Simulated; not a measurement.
The bohrium ion Bh+, configuration [Rn] 5f14 6d4 7s2.

Method: scalar-relativistic Kohn-Sham, BLYP, spin-polarised, spherical densities, finite nucleus; open shells are filled with parallel spins first (spin-orbit coupling, left out, can overturn this in heavy ions); Fermi nuclear charge, rms radius 5.97 fm (estimated from 0.836 A^(1/3) + 0.57 fm); computed with a radial shooting solver on a logarithmic mesh with Libxc functionals.

Energy parts (eV):
| part | energy |
|---|---|
| total | -1128758.32 |
| kinetic | 1439649.93 |
| electron-nucleus | -2958603.63 |
| Hartree | 407241.36 |
| exchange-correlation | -17045.97 |

Orbitals (lengths in bohr, moments of r in powers of bohr; <r^-3> diverges for s and p1/2):
orbital	occ.	eigenvalue (eV)	<r^-3>
1s up	1	-169885.5	-
1s down	1	-169885.5	-
2s up	1	-33828.84	-
2s down	1	-33828.74	-
2p up	3	-26222.84	93260
2p down	3	-26222.75	93260
3s up	1	-8949.591	-
3s down	1	-8949.559	-
3p up	3	-6904.968	24060
3p down	3	-6904.935	24060
3d up	5	-5538.083	2257
3d down	5	-5538.018	2257
4s up	1	-2489.459	-
4s down	1	-2489.380	-
4p up	3	-1826.382	6833
4p down	3	-1826.311	6833
4d up	5	-1305.640	600.5
4d down	5	-1305.555	600.5
4f up	7	-803.6077	140.4
4f down	7	-803.5271	140.4
5s up	1	-617.1647	-
5s down	1	-616.9691	-
5p up	3	-399.6819	1875
5p down	3	-399.5117	1874
5d up	5	-214.7532	142.2
5d down	5	-214.5857	142.2
5f up	7	-45.5018	21.46
5f down	7	-45.0739	21.65
6s up	1	-107.0811	-
6s down	1	-106.2179	-
6p up	3	-53.5599	320.4
6p down	3	-51.9458	328.3
6d up	4	-13.6157	11.89
6d down	0	-11.6408	11.60
7s up	1	-15.4306	-
7s down	1	-13.9172	-

The highest occupied level is 6d up at -13.616 eV. For comparison, the ionisation energy in NIST's Atomic Spectra Database is 17.5 eV (semi-empirical). In exact Kohn-Sham theory the highest level is minus the ionisation energy, but local and semilocal functionals leave it too shallow, through self-interaction and a potential that decays too fast; potentials with the right tail come closer. The electron density at the nucleus is 2.568e+07 e/bohr^3 (large components only).

Time and hardware: the run behind this took 0.46 s (wall time) on one thread (processor not recorded).
